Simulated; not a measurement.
Values are calculated unless marked as measured or tabulated.
Dy5+, 61 electrons, occupied as [Kr] 4d10 4f8 5s2 5p5. Level of theory: Dirac Kohn-Sham, BLYP, spin-unpolarised, spherical densities, finite nucleus; open shells fill j = l - 1/2 first; Fermi nuclear charge, rms radius 5.2218 fm (a radial shooting solver on a logarithmic mesh with Libxc functionals).

Unscreened Slater integrals over Kohn-Sham orbitals (cm^-1). Large and small components are both included.

integral          value
F0(4f7/2,4f7/2)  267570
F2(4f7/2,4f7/2)  128140
F4(4f7/2,4f7/2)   80571
F6(4f7/2,4f7/2)   58011
F0(4f7/2,4f5/2)  269020
F2(4f7/2,4f5/2)  128850
F4(4f7/2,4f5/2)   81020
G2(4f7/2,4f5/2)  128520
G4(4f7/2,4f5/2)   80823
G6(4f7/2,4f5/2)   58197
F0(4f7/2,5p3/2)  167160
F2(4f7/2,5p3/2)   57187
G2(4f7/2,5p3/2)   27360
G4(4f7/2,5p3/2)   21817
F0(4f7/2,5p1/2)  174770
G4(4f7/2,5p1/2)   25050
F0(4f5/2,4f5/2)  270490
F2(4f5/2,4f5/2)  129580
F4(4f5/2,4f5/2)   81485
F0(4f5/2,5p3/2)  167490
F2(4f5/2,5p3/2)   56782
G2(4f5/2,5p3/2)   26789
G4(4f5/2,5p3/2)   21430
F0(4f5/2,5p1/2)  175150
G2(4f5/2,5p1/2)   31316
F0(5p3/2,5p3/2)  138960
F2(5p3/2,5p3/2)   75542
F0(5p3/2,5p1/2)  142610
G2(5p3/2,5p1/2)   76636
F0(5p1/2,5p1/2)  146700

The run behind this needed 0.14 s of wall time on one thread (processor not recorded).
